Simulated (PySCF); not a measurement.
A PySCF script (with the pyscf-properties extension) for the NMR shieldings of `C1[C@@H](C)[C@H]([SiH3])P1`, C₄H₁₁PSi, on a GFN2-xTB geometry:

```python
import basis_set_exchange as bse
import numpy as np
from pyscf import gto, dft
from pyscf.prop import nmr

atoms = """
C    -1.257635    1.464585    0.013447
C    -0.628098    0.120450   -0.305193
C    -1.469587   -1.118185    0.035742
P     0.050067   -2.066811    0.584073
C     0.588504   -0.264448    0.560299
Si    2.320762    0.183429   -0.071491
H    -2.137561    1.631484   -0.605160
H    -0.545333    2.266080   -0.172708
H    -1.558894    1.507279    1.058796
H    -0.351952    0.094953   -1.364613
H    -2.118986   -0.939269    0.895491
H    -2.059527   -1.556173   -0.768438
H     0.483457   -2.329881   -0.730487
H     0.443837    0.114252    1.578731
H     2.427143    1.644039   -0.119879
H     3.330239   -0.377422    0.823943
H     2.476567   -0.362330   -1.422462
"""
names = dict.fromkeys(["C", "P", "Si", "H"], "pcSseg-1")
basis = {el: gto.basis.parse(bse.get_basis(n, elements=[el], fmt="nwchem")) for el, n in names.items()}
mol = gto.M(atom=atoms, basis=basis, charge=0, verbose=0)
mf = dft.RKS(mol, xc="PBE0")
mf.grids.level = 2
mf.grids.alignment = dft.numint.BLKSIZE   # the property module wants whole blocks of grid points
mf.conv_tol = 1e-9
mf.kernel()

calc = nmr.RKS(mf)   # GIAO
C = mf.mo_coeff
Co = C[:, mf.mo_occ > 0]
resp = mf.gen_response(singlet=True, hermi=2)
def vind(x):   # induced exchange potential for any number of trial vectors
    d = np.einsum("pi,xij,qj->xpq", C, 2 * x.reshape(-1, C.shape[1], Co.shape[1]), Co, optimize=True)
    return np.einsum("xpq,pi,qj->xij", resp(d - d.transpose(0, 2, 1)), C, Co, optimize=True).ravel()
mo1, _ = nmr.rhf.solve_mo1(calc, with_cphf=vind)
sigma = calc.kernel(mo1)
for i, s in enumerate(sigma):   # ppm
    print("%2d %-2s %9.2f" % (i, mol.atom_pure_symbol(i), np.trace(s) / 3))
```

Problem. Give the expected output.

Solution. 
```
 0 C     159.27
 1 C     140.92
 2 C     158.56
 3 P     389.29
 4 C     165.16
 5 Si    415.23
 6 H      30.53
 7 H      30.45
 8 H      30.69
 9 H      28.82
10 H      29.93
11 H      29.61
12 H      27.65
13 H      30.39
14 H      27.58
15 H      27.87
16 H      27.98
```

These numbers come from an equivalent density-fitted implementation of the same equations, which agrees with the script to about 0.01 ppm for H and up to a few tenths of a ppm for heavy atoms, so last digits may differ.

Size and cost of the density-fitted run: 171 basis functions, roughly 90 core-seconds.
